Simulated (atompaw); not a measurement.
Building the PAW (atompaw) potential for Pa (PBE, scalar-relativistic).

```
Element                 : Pa (Z = 91)
Generator               : atompaw 4.2.0.5
Type                    : PAW
Functional              : PBE
Relativity              : scalar-relativistic
Frozen core             : [Xe] 4f14 5d10 6s2
Valence charge          : 11
Reference configuration : 5f2 6p6 6d1 7s2 7p0
Partial waves           : 7s (bound): rc 3.00 bohr; 7s channel at 3.2 Ry: rc 3.00 bohr; 6p (bound): rc 3.00 bohr; 7p (bound, empty): rc 3.00 bohr; 6d (bound): rc 2.95 bohr; 6d channel at 3.45 Ry: rc 3.00 bohr; 5f (bound): rc 3.00 bohr; 5f channel at 0.3 Ry: rc 3.00 bohr
Local potential         : vpsmatchnc scheme with l = 4 at 1 Ry, radius 2.90 bohr
Core correction         : smooth core density matched at 1.95 bohr
Augmentation charge     : sinc compensation charge, radius 2.15 bohr; PAW radius 3.00 bohr; waves and projectors: custom polynom gramschmidtortho
```

What the tests gave:

```json
{
 "Cutoffs needed": "12 Ry and 21 Ry (the cutoffs (Ry, on a coarse ladder) from which the occupation-weighted sum of valence levels, in a spherical-Bessel basis at the reference potential, stays within 10 and 1 mRy of its value at 400 Ry)",
 "Ghost test": "ghost state, extra bound levels that the all-electron valence spectrum of the same l lacks: s at -89.7 eV; a true bound ghost makes a file unfit for plane-wave use (spherical-Bessel basis up to 400 Ry, 20 bohr box)",
 "Lowest eigenvalue of the overlap operator": "0.12 (s channel)",
 "Overlap eigenvalues printed by atompaw (projector basis)": "0.0165, 0.673, 1.44, 5.73, 32.3, 41, 76.2, 1.55e+03",
 "Share of each valence orbital outside the PAW sphere": "7s 80 %, 6p 5 %, 7p 96 %, 6d 51 %, 5f 7 %"
}
```

Generation and tests took about 17 s on one core of a shared server CPU.
